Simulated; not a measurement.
All-electron atom: the curium ion Cm85+ in [Ne] 3s1 (the NIST ground configuration). Calculated with a radial shooting solver on a logarithmic mesh with Libxc functionals: Dirac Kohn-Sham, relativistic LDA (MacDonald-Vosko exchange, VWN5 correlation), spin-unpolarised, spherical densities, finite nucleus; Fermi nuclear charge, rms radius 5.8153 fm.

Unscreened Slater integrals over Kohn-Sham orbitals (hartree). Large and small components are both included. Empty in this configuration: 3p1/2.

| integral | value |
|---|---|
| F0(3s1/2,3s1/2) | 7.0171 |
| F0(3s1/2,2p3/2) | 9.0931 |
| G1(3s1/2,2p3/2) | 0.96713 |
| F0(3s1/2,2p1/2) | 9.5028 |
| G1(3s1/2,2p1/2) | 0.98945 |
| F0(3s1/2,2s1/2) | 9.1417 |
| G0(3s1/2,2s1/2) | 0.95481 |
| F0(3s1/2,3p1/2) | 7.2748 |
| G1(3s1/2,3p1/2) | 4.3507 |
| F0(2p3/2,2p3/2) | 17.345 |
| F2(2p3/2,2p3/2) | 8.2384 |
| F0(2p3/2,2p1/2) | 19.120 |
| G2(2p3/2,2p1/2) | 7.7278 |
| F0(2p3/2,2s1/2) | 17.193 |
| G1(2p3/2,2s1/2) | 9.7471 |
| F0(2p3/2,3p1/2) | 9.8077 |
| G2(2p3/2,3p1/2) | 1.1229 |
| F0(2p1/2,2p1/2) | 21.826 |
| F0(2p1/2,2s1/2) | 19.009 |
| G1(2p1/2,2s1/2) | 9.2132 |
| F0(2p1/2,3p1/2) | 10.352 |
| G0(2p1/2,3p1/2) | 1.3273 |
| F0(2s1/2,2s1/2) | 17.365 |
| F0(2s1/2,3p1/2) | 9.8145 |
| G1(2s1/2,3p1/2) | 0.87530 |
| F0(3p1/2,3p1/2) | 7.6088 |

Cost: the calculation behind this took 0.05 s of wall time on one thread (processor not recorded).
